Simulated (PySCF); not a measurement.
# [La(OCH3)2]+ at several levels of theory

Computed with PySCF 2.14.0 (density fitting, no spin-orbit coupling) at the geometry relaxed with PBE0:

```xyz
11
[La(OCH3)2]+ (singlet)
La    0.0000    0.0000   -1.0838
O     1.6862    0.0000    0.1504
C     2.6464    0.0000    1.1742
H     3.6626    0.0000    0.7476
H     2.5357    0.8931    1.8105
H     2.5357   -0.8931    1.8105
O    -1.6862    0.0000    0.1504
C    -2.6464    0.0000    1.1742
H    -3.6626    0.0000    0.7476
H    -2.5357   -0.8931    1.8105
H    -2.5357    0.8931    1.8105
```

| level | basis | state | HOMO (eV) | gap (eV) | charge on La1 (e) | population of f-type functions on La1 (core shells left out) | dipole about the centre of mass (D) | largest force component (eV/Å) |
| --- | --- | --- | --- | --- | --- | --- | --- | --- |
| PBE0 | La def2-SVP with ECP46, O def2-SVP, C def2-SVP, H def2-SVP | singlet | -11.69 | 5.47 | 1.41 | 0.17 | 3.71 | 0.01 |
| M06-L | the same | singlet | -10.37 | 4.31 | 1.50 | 0.15 | 3.83 | 1.04 |
| PBE0 | La def2-TZVP with ECP46, O def2-TZVP, C def2-TZVP, H def2-TZVP | singlet | -11.74 | 5.50 | 1.52 | 0.16 | 3.96 | 0.37 |

Charges are Mulliken's, which hang on the basis. The relaxation used the grid (50, 194), these runs (75, 302) or, all-electron (x2c bases, spin-free X2C Hamiltonian), (99, 590).

Q: What does TPSSh with La def2-SVP with ECP46, O def2-SVP, C def2-SVP, H def2-SVP give here?

A: state singlet, HOMO (eV) -10.90, gap (eV) 4.48, charge on La1 (e) 1.38, population of f-type functions on La1 (core shells left out) 0.16, dipole about the centre of mass (D) 3.55, largest force component (eV/Å) 0.37. Time: 12 s on 2 threads of Arm Neoverse V2, on a shared host, from an already converged density.

In the first row's basis the gap widens with exact exchange: 4.3 eV for M06-L (none); 4.5 to 5.5 eV for TPSSh, PBE0 (a fixed share).

A frequency check found unstable modes (2, the lowest at -21 cm⁻¹), so the relaxed geometry is a saddle point, or these are noise.
